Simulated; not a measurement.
Reactions of CH₇AlBN (`CN[BH][AlH2]`).

Gas-phase electronic energies from the program, PBE0-D4/def2-TZVP geometries. CCSD(T)/CBS adds triple-zeta CCSD(T) − MP2 to the extrapolated MP2 energy (def2 sets, frozen cores). This one scheme is used for every species. DFT in def2-TZVPP. For Br, Se outer-core shells are correlated without core-valence functions, which leaves a few kJ/mol of doubt a bond. Scalar relativity is left out up to krypton. Each species was taken in one conformer, which may not be the lowest. Close contacts that the SMILES don't draw, and that count in the energies: S···Al 2.49 Å in `O[SiH]([AlH2])S`; Al···F 1.96 Å in `F[CH](F)[AlH2]`; H···Al 1.95 Å in `CB[NH][AlH2]`; Se···Al 2.75 Å in `[AlH2][BH]C[SeH]`.

| reaction | CCSD(T)/CBS(def2) (kJ/mol) |
| --- | --- |
| `CN[BH][AlH2]` + `O[SiH](S)Cl` → `CNBCl` + `O[SiH]([AlH2])S` | ? |
| `CN[BH][AlH2]` + NH₃ → `CNBN` + `[AlH3]` | -110 |
| `CN[BH][AlH2]` + trifluoromethane → `F[CH](F)[AlH2]` + `CNBF` | -156 |
| `CN[BH][AlH2]` + silanol → `[AlH2][BH]O[SiH3]` + CH₃NH₂ | 27 |
| `CN[BH][AlH2]` + H₂S → `CNBS` + `[AlH3]` | -92 |
| `CN[BH][AlH2]` + `FBBr` → `CNBBr` + `F[BH][AlH2]` | 14 |
| `CN[BH][AlH2]` + `O[SiH](O)[SiH3]` → `O[SiH]([SiH3])[O][AlH2]` + `BNC` | -197 |
| `CN[BH][AlH2]` → `CB[NH][AlH2]` | ? |
| `CN[BH][AlH2]` + `C#CC[SeH]` → `[AlH2][BH]C[SeH]` + `C#CNC` | 147 |
| `CN[BH][AlH2]` + `O[SiH](O)CCl` → `[AlH2][BH]CCl` + `CN[SiH](O)O` | ? |

Q: Fill in the missing values. (Estimate.)

A: the program gave: `CN[BH][AlH2]` + `O[SiH](S)Cl` → `CNBCl` + `O[SiH]([AlH2])S`: -17.1 kJ/mol; `CN[BH][AlH2]` → `CB[NH][AlH2]`: -186.9 kJ/mol; `CN[BH][AlH2]` + `O[SiH](O)CCl` → `[AlH2][BH]CCl` + `CN[SiH](O)O`: +71.3 kJ/mol.

Largest T1 diagnostic: 0.014, for `F[CH](F)[AlH2]`.

Wall-clock times of runs on species here (3 to 12 atoms): PBE0-D4/def2-TZVPP single point (28 runs), 0.25 to 5 s each on 2 to 4 threads; PBE0-D4/def2-TZVP vibrational analysis (25 runs), 2.9 s to 3.4 min each on 2 to 4 threads, plus one NVIDIA H100 GPU for one of the runs. They ran on various AMD EPYC, Arm Neoverse and Intel Xeon processors (where recorded). Some hosts and some GPUs were shared, so the times are rough. The program was a development build.
